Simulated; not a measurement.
CH5CuOS (`C[S][Cu-][OH2+]`), relaxed with RKS PBE0-D4/def2-TZVP from a GFN2-xTB geometry. The force threshold is 0.005 eV/Å; the program also tests the step.

Total charge 0; spin multiplicity 1.

Start:

```xyz
9

C     1.555    0.192   -1.407
S     1.524    0.172    0.421
Cu   -0.546   -0.078    0.865
O    -2.365   -0.284    1.428
H     1.211   -0.763   -1.793
H     0.931    0.999   -1.781
H     2.587    0.358   -1.704
H    -2.534    0.485    1.990
H    -2.364   -1.080    1.980
```

| step | energy (eV) | largest force (eV/Å) | largest move (Å) |
| --- | --- | --- | --- |
| 1 | -58630.9087 | 0.632 | 0.000 |
| 2 | -58630.9447 | 0.371 | 0.048 |
| 3 | -58630.9676 | 0.172 | 0.079 |
| 4 | -58630.9696 | 0.061 | 0.021 |
| 5 | -58630.9697 | 0.104 | 0.032 |
| 6 | -58630.9704 | 0.005 | 0.013 |

End:

```xyz
9

C     1.580    0.196   -1.425
S     1.571    0.196    0.396
Cu   -0.461   -0.058    0.910
O    -2.337   -0.290    1.502
H     1.217   -0.747   -1.835
H     0.989    1.016   -1.836
H     2.616    0.330   -1.743
H    -2.682    0.447    2.016
H    -2.492   -1.089    2.016
```

It took 20 s on 4 threads of an Arm Neoverse V2 on a shared host, with 0.47 GiB of host memory at the peak.
